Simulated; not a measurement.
Two structures of C2H6ClSi, doublet, reached by relaxing down either side of one saddle point (PBE0-D4/def2-TZVP). Energies are electronic, without zero-point energy. Computed with an electronic-structure code (basis: def2-TZVPP and def2-QZVPP); correlated methods freeze the cores; orbitals are unrestricted. Extrapolation: Hartree–Fock as exp(−7.88 √X), correlation as X^−2.97. First:

```
10
angstrom
H -1.4156 -2.4311 0.9650
Si 1.2773 -0.3407 0.0272
Cl 0.8567 -1.5037 -1.6169
C -0.1162 0.8384 0.3351
C -1.2211 0.9085 -0.4000
H 1.4787 -1.2469 1.1844
H 2.5429 0.3847 -0.2430
H -0.0112 1.5163 1.1823
H -1.3783 0.2564 -1.2539
H -2.0131 1.6182 -0.1803
```

Second:

| atom | x (Å) | y (Å) | z (Å) |
| --- | --- | --- | --- |
| H1 | -1.0919 | -0.9496 | 0.7790 |
| Si2 | 1.1865 | -0.4729 | 0.0514 |
| Cl3 | 1.0926 | -1.5933 | -1.6734 |
| C4 | -0.5579 | -0.0117 | 0.5912 |
| C5 | -1.2259 | 0.8188 | -0.4253 |
| H6 | 1.8761 | -1.2984 | 1.0763 |
| H7 | 1.9821 | 0.7430 | -0.2419 |
| H8 | -0.4530 | 0.5102 | 1.5499 |
| H9 | -1.7102 | 0.3608 | -1.2771 |
| H10 | -1.0984 | 1.8932 | -0.4302 |

Question: Which bonds change from the first to the second?

Answer: C₂H₅ClSi (C=C[SiH2]Cl) + H → C₂H₆ClSi ([CH2][CH2][SiH2][Cl]); bonds formed: H1–C4.

Question: Give the saddle point's structure and its height above each. (To be estimated.)

Answer: By the calculation: 0.121 eV above the first and 1.863 eV above the second (CCSD(T) at an estimated basis limit (MP2 extrapolated from triple and quadruple zeta, plus CCSD(T) − MP2 in triple zeta)).
```
10
angstrom
H -1.0204 -1.3536 1.2181
Si 1.2328 -0.4695 0.0024
Cl 0.9299 -1.4820 -1.7617
C -0.2889 0.5105 0.4210
C -1.2168 0.8723 -0.4711
H 1.5648 -1.4514 1.0606
H 2.3940 0.4317 -0.2029
H -0.3565 0.9126 1.4317
H -1.1900 0.5139 -1.4954
H -2.0489 1.5156 -0.2028
```

The search had been set up for a hydrogen abstraction (forming H1–C4, breaking H1–Si2); from that guess it ended on this step instead.

No T1 diagnostic of these runs exceeds 0.028. ⟨S²⟩ of the unrestricted Hartree–Fock references: 0.75 to 0.92 (a pure state has 0.75). The unrestricted reference is spin-contaminated, which hurts MP2 most.

Labels in which every atom is bracketed show which atoms are joined, not bond orders.

For scale, one of the runs: CCSD(T)/def2-TZVPP, 230 basis functions, launched by `dft run in.yaml --threads 8 --pin off --events-out ev --progress --plain --max-ram 19148MiB`. The run took 3.6 min on 8 CPU threads of an Intel Xeon (shared host), with 10 GiB of host memory at its peak.
